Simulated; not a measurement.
Program: an electronic-structure code.

The input (input.yaml):

```yaml
crystal:
  periodic: [false, false, false]
  atoms:
    - { symbol: F, position_ang: [-1.060167, -2.373644, 0.2377] }
    - { symbol: Si, position_ang: [-0.826805, -0.794749, -0.01935] }
    - { symbol: C, position_ang: [0.614665, 0.037186, 0.341733] }
    - { symbol: S, position_ang: [0.536768, 1.795133, 0.17696] }
    - { symbol: H, position_ang: [-2.071337, -0.189164, -0.526559] }
    - { symbol: H, position_ang: [1.523043, -0.429645, 0.73535] }
    - { symbol: H, position_ang: [1.283833, 1.954884, -0.945833] }
basis:
  gaussian: { orbitals: def2-SVP }
hamiltonian:
  xc: pbe0
  dispersion: d4
neb:
  order_check: false
  images: 0
  f_tol: 0.05
  max_iterations: 8
  climbing: false
  final_atoms:
    - { symbol: F, position_ang: [-1.18549489, -2.24402882, 0.61361192] }
    - { symbol: Si, position_ang: [-0.83717875, -0.7835427, 0.01409332] }
    - { symbol: C, position_ang: [0.69772698, -0.04959223, 0.0941443] }
    - { symbol: S, position_ang: [0.86765183, 1.44646648, -0.83206459] }
    - { symbol: H, position_ang: [-2.02189233, -0.23662888, -0.67175339] }
    - { symbol: H, position_ang: [1.57086591, -0.47777219, 0.59630065] }
    - { symbol: H, position_ang: [0.90832125, 2.34509935, 0.18566879] }
  initial_path:
    images:
      - { positions_ang: [[-1.060167, -2.373644, 0.2377], [-0.826805, -0.794749, -0.01935], [0.614665, 0.037186, 0.341733], [0.536768, 1.795133, 0.17696], [-2.071337, -0.189164, -0.526559], [1.523043, -0.429645, 0.73535], [1.283833, 1.954884, -0.945833]] }
      - { positions_ang: [[-1.07050281, -2.33179803, 0.23827802], [-0.81833814, -0.75952642, -0.02857931], [0.66439908, 0.021189, 0.33919028], [0.69930924, 1.78019173, 0.18539843], [-2.04338247, -0.19596508, -0.5879803], [1.51258481, -0.4594827, 0.80510033], [1.05593029, 1.94539251, -0.95140646]] }
      - { positions_ang: [[-1.08083862, -2.28995206, 0.23885604], [-0.80987128, -0.72430384, -0.03780863], [0.71413315, 0.00519199, 0.33664756], [0.86185047, 1.76525045, 0.19383687], [-2.01542793, -0.20276616, -0.64940159], [1.50212662, -0.48932041, 0.87485066], [0.82802759, 1.93590102, -0.95697991]] }
      - { positions_ang: [[-1.09117443, -2.2481061, 0.23943405], [-0.80140442, -0.68908125, -0.04703794], [0.76386723, -0.01080501, 0.33410485], [1.02439171, 1.75030918, 0.2022753], [-1.9874734, -0.20956724, -0.71082289], [1.49166843, -0.51915811, 0.94460099], [0.60012488, 1.92640953, -0.96255337]] }
      - { positions_ang: [[-1.10907842, -2.22958964, 0.29313576], [-0.80288638, -0.68748035, -0.04226033], [0.77573323, -0.0232019, 0.29873503], [1.07166083, 1.70049967, 0.05812893], [-1.98040988, -0.21634793, -0.73156494], [1.49850027, -0.52603342, 0.9247368], [0.54648034, 1.98215458, -0.80091025]] }
      - { positions_ang: [[-1.13455057, -2.2344027, 0.39996115], [-0.81431717, -0.71950114, -0.02347578], [0.74973115, -0.03199868, 0.23053812], [1.00365783, 1.61582194, -0.23860224], [-1.99423736, -0.22310825, -0.71162776], [1.52262215, -0.50994634, 0.81525808], [0.66709398, 2.10313617, -0.47205057]] }
      - { positions_ang: [[-1.16002273, -2.23921576, 0.50678653], [-0.82574796, -0.75152192, -0.00469123], [0.72372907, -0.04079545, 0.16234121], [0.93565483, 1.53114421, -0.53533341], [-2.00806485, -0.22986857, -0.69169057], [1.54674403, -0.49385927, 0.70577936], [0.78770761, 2.22411776, -0.14319089]] }
      - { positions_ang: [[-1.18549489, -2.24402882, 0.61361192], [-0.83717875, -0.7835427, 0.01409332], [0.69772698, -0.04959223, 0.0941443], [0.86765183, 1.44646648, -0.83206459], [-2.02189233, -0.23662888, -0.67175339], [1.57086591, -0.47777219, 0.59630065], [0.90832125, 2.34509935, 0.18566879]] }
```

Command:

```bash
$ dft run input.yaml --threads 1 --pin off --max-ram 2048MiB --backend cpu --events-out ev --progress --plain --runs-dir out
```

Task: Does this input run?

Result: The program refused the input.

```
Error: 2 input errors — fix all and re-run
  1. invalid value for `neb.images`: must be ≥ 1; got 0
  2. invalid value for `neb.initial_path`: its number of entries is 8 where neb.images is 0 — a listed band holds both endpoints and every movable image in path order, neb.images + 2 = 2 entries, and is never re-spaced: set neb.images to 6, or list 2 entries
```

The PBE0-D4/def2-SVP path search behind this (7 atoms in its input) lasted 0.02 s of wall time on one thread of Arm Neoverse V2. The host was shared, and the program was a development build.
